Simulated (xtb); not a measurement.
xtb input:

```bash
xtb mol.xyz --gfn 1 --sp --chrg 0 --uhf 1
```
mol.xyz:
```
9

O      1.96946540    -0.09196983     0.48535640
C      0.69896131     0.09212654     0.10770078
C      0.06274568     1.08188056    -0.54579633
C     -1.31224408     0.73583148    -0.67239034
C     -1.42659284    -0.47357895    -0.07208294
O     -0.19879993    -0.88632719     0.41437876
H      2.04222819    -0.94042763     0.94050529
H     -2.10097748     1.29956986    -1.13937712
H     -2.24379493    -1.15032391     0.09640363
```

Question: Which total energy does the run end on?

Answer: -19.34274 Eh (GFN1-xTB).
